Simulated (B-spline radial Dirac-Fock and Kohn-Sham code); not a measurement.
Bk³⁺: scattering cross sections and density moments

System: berkelium as Bk³⁺ in the configuration [Rn] 5f6 7s2 (an excited configuration).

Level of theory: relativistic Hartree-Fock (Dirac-Fock) wave functions, averaged over the configuration; a B-spline atomic structure program.

| Property | Result |
| --- | --- |
| Sum of ⟨r⟩ | 50.44 bohr |
| Sum of ⟨r²⟩ | 62.38 bohr² |
| Sum of ⟨1/r⟩ | 866.06 per bohr |
| Langevin diamagnetic susceptibility | -49.4 × 10⁻⁶ cm³/mol |
| Lamb shielding (α²/3)Σ⟨1/r⟩ | 15370 ppm |

Coherent scattering is the Thomson cross section weighted by f₀², without anomalous dispersion; incoherent scattering is Klein-Nishina weighted by S. The Lamb formula is the non-relativistic shielding expression. Electron correlation is left out.

| hν (keV) | coherent (b) | incoherent (b) | incoherent per electron (b) |
| --- | --- | --- | --- |
| 1 | 5703 | 1.072 | 0.0114 |
| 5 | 3887 | 8.966 | 0.0954 |
| 10 | 2424 | 16.25 | 0.173 |
| 17.4793 | 1408 | 23.66 | 0.252 |
| 30 | 713.9 | 30.46 | 0.324 |
| 50 | 347.4 | 35.60 | 0.379 |
| 100 | 114.7 | 37.91 | 0.403 |
| 200 | 34.68 | 34.78 | 0.370 |

Incoherent scattering overtakes coherent scattering between 100 and 200 keV.

Values without a named source are computed, but for edge energies of neutral atoms, which are taken from tables.
